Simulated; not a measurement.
Reactions of F2H4O2Si2 (`O[SiH](O)[SiH](F)F`).

Program: an electronic-structure code. Geometries: PBE0-D4/def2-TZVP. ΔE: electronic, gas phase. CBS: MP2 limit from def2 TZ/QZ plus the TZ coupled-cluster correction, frozen cores. This one scheme is used for every species, atoms too. DFT in def2-TZVPP. No spin–orbit coupling; open shells (•) take unrestricted orbitals. Spin–orbit coupling would lower the free atoms: a little for F, O, Si. Each species was taken in one conformer, which may not be the lowest.

```json
{"reaction": "`O[SiH](O)[SiH](F)F` + CH₄ → `C[SiH](O)O` + `F[SiH2]F`", "ωB97X-V (kcal/mol)": "-6.5", "r2SCAN-D4 (kcal/mol)": "-6.3", "CCSD(T)/CBS(def2) (kcal/mol)": "-7.7"}
{"reaction": "`O[SiH](O)[SiH](F)F` + CH₃SH → `CS[SiH](O)O` + `F[SiH2]F`", "ωB97X-V (kcal/mol)": "-21.8", "r2SCAN-D4 (kcal/mol)": "-23.1", "CCSD(T)/CBS(def2) (kcal/mol)": "-23.5"}
{"reaction": "`O[SiH](O)[SiH](F)F` → `O[SiH](F)F` + `O[SiH]`", "ωB97X-V (kcal/mol)": "37.4", "r2SCAN-D4 (kcal/mol)": "38.4", "CCSD(T)/CBS(def2) (kcal/mol)": "34.2"}
{"reaction": "`O[SiH](O)[SiH](F)F` + `C=C[SiH2]S` → `C=C[SiH2]S[SiH](F)F` + `O[SiH2]O`", "ωB97X-V (kcal/mol)": "-23.4", "r2SCAN-D4 (kcal/mol)": "-24.5", "CCSD(T)/CBS(def2) (kcal/mol)": "-24.5"}
{"reaction": "`O[SiH](O)[SiH](F)F` + `[OH][AlH2]` → `O[SiH](O)[O][AlH2]` + `F[SiH2]F`", "ωB97X-V (kcal/mol)": "-39.4", "r2SCAN-D4 (kcal/mol)": "-39.7", "CCSD(T)/CBS(def2) (kcal/mol)": "-41.2"}
{"reaction": "`O[SiH](O)[SiH](F)F` + H₂S → `O[SiH](O)S` + `F[SiH2]F`", "ωB97X-V (kcal/mol)": "-21.3", "r2SCAN-D4 (kcal/mol)": "-22.4", "CCSD(T)/CBS(def2) (kcal/mol)": "-22.6"}
{"reaction": "`O[SiH](O)[SiH](F)F` → 2 F• + 4 H• + 2 O• + 2 Si•", "ωB97X-V (kcal/mol)": "932.0", "r2SCAN-D4 (kcal/mol)": "928.9", "CCSD(T)/CBS(def2) (kcal/mol)": "936.1"}
```

Largest T1 diagnostic: 0.016, for `O[SiH]`.

Wall times of runs on species here (3 to 13 atoms): PBE0-D4/def2-TZVPP single point (15 runs), 0.25 to 4.9 s each on 2 to 4 threads, plus one NVIDIA H100 GPU for one of the runs; PBE0-D4/def2-TZVP vibrational analysis (11 runs), 1.7 s to 3.6 min each on 2 to 4 threads. They ran on various AMD EPYC, Arm Neoverse and Intel Xeon processors (where recorded). Some hosts and some GPUs were shared, so the times are rough. The program was a development build.
